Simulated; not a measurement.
Results of a calculation; reference values are marked as such.
Ta2+, configuration [Kr] 4d10 4f14 5s2 5p5 5d3 5f1 (not the ground configuration).

Level of theory: Dirac Kohn-Sham, BLYP, spin-unpolarised, spherical densities, finite nucleus; open shells fill j = l - 1/2 first; Fermi nuclear charge, rms radius 5.3507 fm (a radial shooting solver on a logarithmic mesh with Libxc functionals).

Energy parts (eV):
part                       energy
total                  -425092.51
kinetic                 477016.17
electron-nucleus      -1058306.16
Hartree                 164835.43
exchange-correlation     -8637.94

Orbitals (lengths in bohr, moments of r in powers of bohr):
orbital  occ.  eigenvalue (eV)      <r^2>   <1/r>       <r^4>      <r>
1s1/2       2        -67286.80  0.0004788   85.40   6.209e-07  0.01867
2s1/2       2        -11574.37   0.007317   20.74  0.00009340  0.07834
2p1/2       2        -11065.51   0.005232   20.72  0.00005637  0.06486
2p3/2       4        -9794.924   0.006435   17.50  0.00008120  0.07271
3s1/2       2        -2670.215    0.04787   7.612    0.003465   0.2043
3p1/2       2        -2443.464    0.04397   7.529    0.003065   0.1942
3p3/2       4        -2169.948    0.05060   6.699    0.004017   0.2088
3d3/2       4        -1786.060    0.03932   6.592    0.002742   0.1829
3d5/2       6        -1726.473    0.04114   6.394    0.002978   0.1874
4s1/2       2        -563.9461     0.2378   3.195     0.08228   0.4587
4p1/2       2        -470.3886     0.2458   3.085     0.09035   0.4644
4p3/2       4        -407.3854     0.2819   2.796      0.1188   0.4976
4d3/2       4        -253.4267     0.3095   2.578      0.1553   0.5165
4d5/2       6        -241.8527     0.3233   2.509      0.1695   0.5279
4f5/2       6         -50.4509     0.5010   2.025      0.6075   0.6296
4f7/2       8         -48.4575     0.5184   1.995      0.6554   0.6398
5s1/2       2         -96.9685      1.341   1.232       2.644    1.093
5p1/2       2         -69.5075      1.637   1.106       4.077    1.203
5p3/2       3         -60.4058      1.916   1.007       5.597    1.301
5d3/2       3         -25.0309      3.800  0.7123       24.69    1.809
5d5/2       0         -24.1867      4.003  0.6921       27.37    1.857
5f5/2       1          -6.2397      31.75  0.2259        1596    5.277
5f7/2       0          -6.2296      31.92  0.2253        1611    5.292

The highest occupied level is 5f5/2 at -6.240 eV. The configuration is held as typed, so some empty levels lie below it. The density falls to 0.001 e/bohr^3 at r = 4.36 bohr. Summed over all electrons, <r^2> = 68.12 bohr^2, which gives a Langevin (diamagnetic) susceptibility term of -54 x 10^-6 cm^3/mol. The electron density at the nucleus is 1.313e+06 e/bohr^3.

The calculation behind this took 0.2 s on one thread (processor not recorded).
